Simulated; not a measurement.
All-electron atom: Pa+ in [Rn] 5f2 7s1 6f1 (not the ground configuration). Calculated with a radial shooting solver on a logarithmic mesh with Libxc functionals: scalar-relativistic Kohn-Sham, revPBE, spin-polarised, spherical densities, point nucleus; open shells are filled with parallel spins first (spin-orbit coupling, left out, can overturn this in heavy ions).

Local quantities along the radius. ELF = 1/(1 + alpha^2) is the electron localisation function; alpha = (tau - tau_W)/tau_unif compares the Pauli kinetic energy density with that of the uniform gas (summed over spins); 4 pi r^2 rho is in e/bohr. tau is taken from the large components.

r (bohr)     ELF    alpha  4 pi r^2 rho
0.0007768  1.000  0.01892         15.07
0.000919   1.000  0.02015         18.86
0.001087   1.000  0.02167         23.49
0.001296   0.999  0.02366         29.38
0.001533   0.999  0.02606         36.12
0.001814   0.999  0.02913         44.06
0.002163   0.999  0.03332         53.69
0.002559   0.999  0.03865         64.09
0.003027   0.998  0.04585         75.49
0.003609   0.997  0.05638         88.11
0.004269   0.995  0.07079         100.2
0.005091   0.991  0.09315         112.0
0.006022   0.984   0.1258         121.5
0.007124   0.970   0.1769         128.1
0.008495   0.935   0.2639         131.0
0.01005    0.862   0.4004         129.7
0.01189    0.725   0.6161         125.2
0.01418    0.532   0.9382         119.2
0.01677    0.385    1.263         115.3
0.01984    0.334    1.411         116.9
0.02365    0.390    1.249         126.9
0.02798    0.526   0.9486         143.8
0.0331     0.666   0.7077         162.8
0.03947    0.740   0.5921         176.5
0.04669    0.722   0.6210         176.5
0.05523    0.601   0.8155         163.8
0.06586    0.417    1.183         146.7
0.0779     0.351    1.359         140.9
0.09216    0.457    1.089         151.4
0.1099     0.639   0.7510         168.0
0.13       0.707   0.6438         168.2
0.155      0.599   0.8188         143.3
0.1834     0.367    1.315         113.7
0.2169     0.320    1.459         103.6
0.2587     0.539   0.9255         115.4
0.306      0.702   0.6509         122.0
0.3619     0.691   0.6692         104.9
0.4316     0.501   0.9984         71.83
0.5105     0.319    1.461         48.39
0.6039     0.404    1.214         39.74
0.7202     0.620   0.7827         36.08
0.8519     0.627   0.7713         29.29
1.008      0.478    1.046         20.68
1.202      0.373    1.298         14.12
1.422      0.453    1.098         10.69
1.682      0.591   0.8315         8.135
2.005      0.593   0.8276         5.361
2.372      0.427    1.159         3.046
2.806      0.246    1.751         1.563
3.346      0.207    1.960        0.8022
3.958      0.197    2.019        0.4632
4.72       0.069    3.667        0.2726
5.583      0.021    6.788        0.1846
6.604      0.018    7.342        0.1623
7.875      0.024    6.373        0.1562
9.316      0.022    6.686        0.1190
11.02      0.012    8.891       0.06510
13.14      0.005    14.73       0.02557
15.54      0.001    29.47      0.007634
18.39      0.000    78.84      0.001474
21.93      0.000    328.1     0.0001456

On this mesh the ELF has minima near r = 0.020, 0.078, 0.22, 0.51, 1.2 bohr, which separate the shells, and maxima near 0.039 (0.74), 0.13 (0.71), 0.31 (0.70), 0.85 (0.63), 2.0 (0.59).

Cost: the calculation behind this needed 0.56 s of wall time on one thread of Arm Neoverse N1. The host was shared, so the time is rough.
